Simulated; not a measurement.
The numbers below are computed, except where a source is named.
Species: Al XI. Configuration: 1s1 2s1 3d1 (not the ground configuration).

Level of theory: non-relativistic Kohn-Sham, PBEsol, spin-unpolarised, spherical densities, point nucleus; without spin polarisation the odd electron is poorly described (a radial shooting solver on a logarithmic mesh with Libxc functionals).

Energy parts (hartree):
part                      energy
total                 -108.95834
kinetic                108.88528
electron-nucleus      -223.66756
Hartree                 10.46840
exchange-correlation    -4.64447

Orbitals (lengths in bohr, moments of r in powers of bohr; <r^-3> diverges for s and p1/2):
orbital  occ.  eigenvalue (hartree)      <r^4>     <r>  <r^-3>
1s          1             -76.69048  0.0008351  0.1166       -
2s          1             -16.68754     0.1294  0.4893       -
3d          1              -6.42527      1.593  0.9274   3.721

The highest occupied level is 3d at -174.84 eV. The density falls to 0.001 e/bohr^3 at r = 1.95 bohr.

Cost: the run behind this needed 0.03 s on one thread (processor not recorded).
